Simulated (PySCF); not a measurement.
Geometry (Å), X unknown:
```csv
atom,x,y,z
C1,-1.57,0.03,0.04
C2,-0.47,-0.16,-0.69
X3,1.48,0.43,-0.05
H4,-2.56,-0.28,-0.31
H5,-1.54,0.50,1.03
H6,-0.57,-0.65,-1.67
H7,2.51,-0.93,0.05
H8,2.15,1.55,-1.16
H9,1.32,1.15,1.50
```

Total charge 0, multiplicity 1, PBE0-D3(BJ)/def2-SVP geometry.

GIAO shieldings of the other atoms, PBE0, dyall-v2z on X and pcJ-1 elsewhere, two-component X2C with screened spin–orbit coupling, gas phase (PySCF).

| atoms | spin-free (ppm) | with spin–orbit (ppm) |
| --- | --- | --- |
| C1 | 37.7 | 37.8 |
| C2 | 40.1 | 43.2 |
| H4 | 24.80 | 24.76 |
| H5 | 25.10 | 25.06 |
| H6 | 24.74 | 24.46 |
| H7/H8/H9 | 26.73 | 26.43 |

The difference holds spin–orbit coupling.

Question: What is X, and roughly what is its own shielding with spin–orbit coupling?

Answer: X is tin (Sn); σ = 3780 ppm at X3. The compound is SMILES [CH](=C)[SnH3], C2H6Sn.

Of two timed runs behind this (PBE0/pcJ-1 Sn:dyall-v2z NMR shielding; inputs of 9 atoms), the shorter took 35 s of wall time and the longer 1.9 min, on one thread of Arm Neoverse V1. The hosts were shared with other jobs, which can slow a run.
